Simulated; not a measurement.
Reactions of ClFH6N2SSi2 (`N[SiH](F)S[SiH](N)Cl`).

Gas-phase electronic energies from the program, PBE0-D4/def2-TZVP geometries. CCSD(T)/CBS adds triple-zeta CCSD(T) − MP2 to the extrapolated MP2 energy (def2 sets, frozen cores). This one scheme is used for every species. DFT in def2-TZVPP. For Ge outer-core shells are correlated without core-valence functions, which leaves a few kJ/mol of doubt a bond. Scalar relativity is left out up to krypton. Each species was taken in one conformer, which may not be the lowest.

| reaction | PBE0-D4 (kcal/mol) | CCSD/CBS(def2) (kcal/mol) | MP2/CBS(def2) (kcal/mol) |
| --- | --- | --- | --- |
| `N[Si@H](F)S[Si@@H](N)Cl` + CH₃NH₂ → `CN[SiH](N)F` + `N[SiH](S)Cl` | 0.1 | -2.4 | -0.8 |
| `N[Si@H](F)S[Si@@H](N)Cl` + `CNC` → `CN(C)[SiH](N)F` + `N[SiH](S)Cl` | 0.2 | -2.1 | -1.0 |
| `N[Si@H](F)S[Si@@H](N)Cl` + `CS[SiH](N)F` → `N[Si@@H](F)S[Si@@H](N)F` + `CS[SiH](N)Cl` | -0.5 | -1.0 | -1.1 |
| `N[Si@H](F)S[Si@@H](N)Cl` + `[CH3][GeH2][F]` → `N[SiH](Cl)[GeH2][F]` + `CS[SiH](N)F` | 25.9 | 27.4 | 30.0 |
| `N[Si@H](F)S[Si@@H](N)Cl` + `CO[SiH](C)N` → `CO[Si@@H](N)[Si@H](N)F` + `CS[SiH](N)Cl` | 32.9 | 34.9 | 37.0 |
| `N[Si@H](F)S[Si@@H](N)Cl` + `N[SiH](O)S` → `N[Si@H](F)S[Si@@H](N)O` + `N[SiH](S)Cl` | -3.9 | -2.7 | -3.4 |
| `N[Si@H](F)S[Si@@H](N)Cl` + `CS[SiH](N)O` → `CS[SiH](N)Cl` + `N[Si@H](F)S[Si@@H](N)O` | -4.1 | -2.9 | -3.7 |
| `N[Si@H](F)S[Si@@H](N)Cl` + H–F → `N[Si@@H](F)S[Si@@H](N)F` + HCl | -9.7 | -12.1 | -9.7 |
| `N[Si@H](F)S[Si@@H](N)Cl` + H₂ → `N[SiH2]S[SiH](N)F` + HCl | 19.8 | 19.4 | 22.7 |
| `N[Si@H](F)S[Si@@H](N)Cl` + `CCCl` → `N[SiH](Cl)CCl` + `CS[SiH](N)F` | 21.9 | 21.2 | 22.4 |

(1) Give the CCSD(T)/CBS values in the same order. (Estimate.)

Largest T1 diagnostic: 0.012, for `CO[Si@@H](N)[Si@H](N)F`.

Results:

(1) The program gave: -1.7, -1.7, -1.0, 27.6, 34.6, -3.3, -3.5, -11.4, 20.1, 21.2 kcal/mol.

Wall-clock times of runs on species here (2 to 16 atoms): PBE0-D4/def2-TZVPP single point (22 runs), 0.05 to 19 s each on 2 to 4 threads, plus one NVIDIA H100 GPU for 7 of the runs; PBE0-D4/def2-TZVP vibrational analysis (14 runs), 0.15 s to 3.7 min each on 2 to 4 threads, plus one NVIDIA H100 GPU for 2 of the runs. They ran on various AMD EPYC, Arm Neoverse and Intel Xeon processors (where recorded). Some hosts and some GPUs were shared, so the times are rough. The program was a development build.
